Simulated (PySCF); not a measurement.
CH2Cl6Si2, charge -1, doublet, geometry from GFN2-xTB (a state made from the parent by changing its charge; the spin is typed, not shown lowest) (in this run its highest filled SCF level lies above zero, so its values depend strongly on the basis, on diffuse functions most of all). Base run: B3LYP/STO-3G in PySCF.

Geometry (Å):
```xyz
11

Cl     3.0880    -0.3968    -1.2657
Si     1.4740     0.2932    -0.1946
Cl     2.1793     0.6677     1.6688
Cl     0.9766     2.0691    -1.0218
C      0.1054    -0.9951    -0.2157
Si    -1.6356    -0.2534     0.2033
Cl    -2.0519     0.2574    -1.9873
Cl    -1.2031    -0.2038     2.4395
Cl    -2.9161    -1.8842     0.2763
H      0.3362    -1.7810     0.5059
H      0.0556    -1.4635    -1.1999
```
Charge -1, spin multiplicity 2.
Orbitals are unrestricted.
All else is at PySCF's defaults.
Base energy -3342.49479 Eh.

The base run was repeated with changes; each row names its change, and settings that it needs were set with it.

| change | ΔE vs base (kcal/mol) | <S^2> | SCF cycles | outcome |
|---|---|---|---|---|
| base | 0.000 | 0.752 | 10 | converged |
| charge = 0; multiplicity = 3; reference = restricted open-shell | - | - | 50 | not converged |
| charge = -1; multiplicity = 6 | 365.7 | 8.752 | 22 | converged |
| charge = 1; multiplicity = 2; reference = restricted open-shell | 235.2 | 0.750 | 36 | converged |
| charge = 1; multiplicity = 2 | 235.0 | 0.754 | 35 | converged |
| charge = -2; multiplicity = 1 | 161.4 | 0.000 | 15 | converged |
| reference = restricted open-shell | 0.208 | 0.750 | 9 | converged |
| charge = 0; multiplicity = 3 | ? | ? | 35 | converged |
| charge = -1; multiplicity = 4 | 160.3 | 3.753 | 18 | converged |
| charge = 0; multiplicity = 1 | 22.62 | 0.000 | 10 | converged |
| charge = -1; multiplicity = 6; reference = restricted open-shell | - | - | 50 | not converged |

Task: What belongs in the gaps?

Result: 
- charge = 0; multiplicity = 3, ΔE vs base (kcal/mol): 78.5
- charge = 0; multiplicity = 3, <S^2>: 2.002

Open shells are given as the SCF converged; they aren't shown to be the lowest states, and a large step between rows can be another state.

All states are at the same geometry, so the differences are vertical. Another spin state of an ion may lie lower. Anions depend strongly on diffuse functions, and one that lies above the neutral species isn't bound at this level. A row whose <S^2> is well above S(S+1) is a mixture of spin states.
